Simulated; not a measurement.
`[CH3][W]([NH2])(=[O])=[S]` + H₂O → `[NH2][W](=[O])([OH])=[S]` + CH₄ at 700 K and 1 bar (formal hydrolysis of a W–C bond).

Program: an electronic-structure code. Geometries: PBE0-D4/def2-TZVP. ΔE: electronic, gas phase. CBS: MP2 limit from def2 TZ/QZ plus the TZ coupled-cluster correction, frozen cores. This one scheme is used for every species. def2 core potentials past Kr. For W outer-core shells are correlated without core-valence functions, which leaves a few kJ/mol of doubt a bond. One conformer a species, not always the lowest.

```tsv
species	CCSD(T)/CBS energy (Eh)	H − E (kJ/mol)	S (J/(mol·K))
`[CH3][W]([NH2])(=[O])=[S]`	-635.80701	255.7	487.7
H₂O	-76.37941	80.5	218.4
`[NH2][W](=[O])([OH])=[S]`	-671.76091	189.4	470.7
CH₄	-40.46206	145.9	224.0
```

H − E and S are ideal-gas, rigid-rotor, harmonic terms from PBE0-D4/def2-TZVP, for one conformer and one mirror image of each species. 1 Eh = 2625.50 kJ/mol, R = 8.31446 J/(mol·K).

Task: By hand: ΔE, ΔH, ΔS and ΔG.

Result: ΔE = (-671.76091) + (-40.46206) − (-635.80701) − (-76.37941) = -0.03655 Eh = -96.0 kJ/mol. Δ(H − E) = 189.4 + 145.9 − 255.7 − 80.5 = -0.9, so ΔH = -96.9 kJ/mol. ΔS = 470.7 + 224.0 − 487.7 − 218.4 = -11.4 J/(mol·K). ΔG = -96.9 − 700 × (-11.4)/1000 = -88.9 kJ/mol.

Task: By hand: the equilibrium constant, and the temperature at which ΔG would vanish if ΔH and ΔS stayed fixed.

Result: log₁₀ K = −ΔG/(RT ln 10) = 6.6. ΔG = 0 at ΔH/ΔS = 8500 K, far beyond where these terms or the molecules hold.

The number of gas molecules stays the same, so ΔS is small and ΔH decides. A doubt of 5 kJ/mol in ΔE shifts log₁₀ K by 0.4 here. Other conformers and mirror images would add mixing entropy, several J/(mol·K) or more a flexible species. These are equilibria of isolated gas molecules and say nothing of rates. Largest T1 diagnostic: 0.022 (customary marks: 0.02 for closed shells, 0.045 for open ones).

Wall-clock times of runs on species here (3 to 10 atoms): PBE0-D4/def2-TZVP relaxation (4 runs), 0.8 to 90 s each; PBE0-D4/def2-TZVP vibrational analysis (4 runs), 0.8 s to 2.4 min each. They ran on 2 to 4 threads of Arm Neoverse V2 (where recorded). Some hosts were shared with other jobs. The program was a development build.
